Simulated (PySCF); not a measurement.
Compound: Rh(SiCl3)(CO)4, C₄Cl₃O₄RhSi (singlet state).
SMILES: `[O+]#[C-]->[Rh](<-[C-]#[O+])(<-[C-]#[O+])(<-[C-]#[O+])[Si](Cl)(Cl)Cl`

The closed-shell ground state was solved at several levels (PySCF, density fitting, gas phase). Geometry: PBE0-D3(BJ)/def2-SVP; no solvent, vibrations or thermal averaging. Atoms past krypton carry effective core potentials; spin–orbit coupling is left out.

| level | basis functions | total energy (Eh) | HOMO (eV) | LUMO (eV) | gap (eV) | dipole (D) |
| --- | --- | --- | --- | --- | --- | --- |
| B3LYP/def2-SVPD | 311 | -2233.4783 | -7.83 | -1.92 | 5.91 | 3.20 |
| PBE0/pcSseg-1 (def2-TZVP on Rh) | 272 | -2233.0661 | -8.13 | -1.74 | 6.39 | 3.54 |

Question: Estimate the row for B3LYP/pcSseg-1 (def2-TZVP on Rh), a basis of 272 functions; the other rows only guide the guess.

Answer: Total energy -2234.2470 Eh, HOMO -7.87 eV, LUMO -1.95 eV, gap 5.92 eV, dipole 3.44 D.

Question: How far do the dipole and the HOMO energy spread over the levels?

Answer: The dipole runs from 3.20 to 3.54 D (mean 3.39 D) and the HOMO from -8.13 to -7.83 eV.

Wall times with 13 atoms in the input: B3LYP/pcSseg-1 Rh:def2-TZVP NMR shielding, 79 s; PBE0/pcSseg-1 Rh:def2-TZVP NMR shielding, 99 s; TDDFT B3LYP/def2-SVPD, 12 min. They ran on one thread of Arm Neoverse V2. This isn't a like-for-like benchmark. The hosts were shared with other jobs.
